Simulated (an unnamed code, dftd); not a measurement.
Reaction: CH3Si (SMILES [Si]C, doublet) → CH3Si (SMILES [CH]=[SiH2], doublet)
Each species at its own B3LYP-D3(BJ)/def2-TZVP minimum (unnamed code).

Wanted: isomerisation energy (enthalpy at 298 K, B3LYP-D3(BJ) rigid-rotor harmonic-oscillator terms), in kJ/mol. Radicals and triplets start from unrestricted determinants; spin-orbit coupling is neglected. Cores are frozen in correlated methods. Rows without X2C or -DK are non-relativistic. CBS(X,Y): correlation extrapolated as X^-3, Hartree-Fock from the larger set. A bracket is a step between two methods taken in the basis named. Functionals run without relativity, which enters their misses. 'core' is core correlation in cc-pwCVTZ (1s frozen past Ne), 'X2C' scalar relativity in cc-pVTZ-DK, both at CCSD(T). The UHF reference of CH3Si (C[Si], doublet) is spin-contaminated (<S^2> up to 0.04 over the pure value in the sets run). The UHF reference of CH3Si ([CH]=[SiH2], doublet) is spin-contaminated (<S^2> up to 0.40 over the pure value in the sets run).

```
level                                                                                        program  isomerisation energy (kJ/mol)  difference against the last row
------------------------------------------------------------------------------------  --------------  -----------------------------  -------------------------------
HF/cc-pV(D+d)Z                                                                               unnamed                          103.1                            -14.5
PBE-D4/def2-TZVPD                                                                    unnamed + dftd4                          122.2                              4.6
CAM-B3LYP-D3(BJ)/def2-TZVPD                                                          unnamed + dftd3                          122.4                              4.8
CCSD/cc-pV(T+d)Z                                                                             unnamed                          129.0                             11.4
CCSDT(Q)/cc-pV(D+d)Z                                                                         unnamed                          120.8                              3.2
CCSDT(Q)/cc-pV(T+d)Z                                                                         unnamed                          121.4                              3.8
CCSD(T)/CBS(cc-pV(T+d)Z,cc-pV(Q+d)Z) + [CCSDT(Q) - CCSD(T)]/cc-pV(T+d)Z + core + X2C         unnamed                          117.6                              0.0
```
